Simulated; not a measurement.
Consider the formal exchange of groups at the In–S bond: `C[O][In]([SH])[Cl]` + CH₄ → `C[O][In]([CH3])[Cl]` + H₂S.

Program: an electronic-structure code. Geometries: PBE0-D4/def2-TZVP. ΔE: electronic, gas phase. CCSD(T)/CBS adds triple-zeta CCSD(T) − MP2 to the extrapolated MP2 energy (def2 sets, frozen cores). This one scheme is used for every species. def2 core potentials past Kr. For In outer-core shells are correlated without core-valence functions, which leaves a few kJ/mol of doubt a bond. Each species was taken in one conformer, which may not be the lowest.

`C[O][In]([SH])[Cl]`:

Z-matrix (Å, degrees):
```
C
O 1 1.409
H 1 1.097 2 113.7
H 1 1.096 2 109.3 3 120.5
H 1 1.096 2 110.0 3 -121.0
In 2 1.965 1 122.9 3 7.0
Cl 6 2.318 2 115.3 1 -1.8
S 6 2.351 2 121.4 1 178.7
H 8 1.346 6 91.8 2 -0.5
```

CH₄:

Cartesian coordinates in Å:
```
C 0.000 0.000 0.000
H 0.213 -0.528 0.929
H -1.067 -0.058 -0.215
H 0.560 -0.458 -0.815
H 0.294 1.044 0.101
```

`C[O][In]([CH3])[Cl]`:

```xyz
11

C    -0.039    1.650    1.737
O     0.319    1.181    0.462
In   -0.153   -0.596   -0.242
C     0.351   -1.358   -2.157
Cl   -1.376   -1.786    1.363
H     0.863    1.918    2.300
H    -0.601    0.919    2.331
H    -0.657    2.551    1.643
H    -0.566   -1.550   -2.714
H     0.895   -2.294   -2.034
H     0.965   -0.635   -2.690
```

H₂S:

Z-matrix (Å, degrees):
```
S
H 1 1.341
H 1 1.341 2 92.3
```

| species | CCSD(T)/CBS(def2) energy (Eh) |
| --- | --- |
| `C[O][In]([SH])[Cl]` | -1163.08798 |
| CH₄ | -40.46206 |
| `C[O][In]([CH3])[Cl]` | -804.54127 |
| H₂S | -398.97279 |

(1) Work out ΔE.

Largest T1 diagnostic among the species: 0.015.

## Answers

(1) ΔE = (-804.54127) + (-398.97279) − (-1163.08798) − (-40.46206) = 0.03598 Eh = +22.6 kcal/mol.

In def2-TZVPP, CCSD(T) changes the Hartree–Fock value by −3.3 kcal/mol (the triples alone add +0.1 kcal/mol) and MP2 changes it by −2.8 kcal/mol.

Wall times of runs on species here (3 to 11 atoms): PBE0-D4/def2-TZVPP single point (4 runs), 0.25 to 3.9 s each; PBE0-D4/def2-TZVP vibrational analysis (3 runs), 1.7 s to 2.9 min each; PBE0-D4/def2-TZVP relaxation (4 runs), 0.6 s to 2.4 min each; CCSD(T)/def2-TZVPP single point (4 runs), 0.3 s to 5.1 min each. They ran on 2 to 4 threads of Arm Neoverse V2 (where recorded). Some hosts were shared, and the program was a development build.
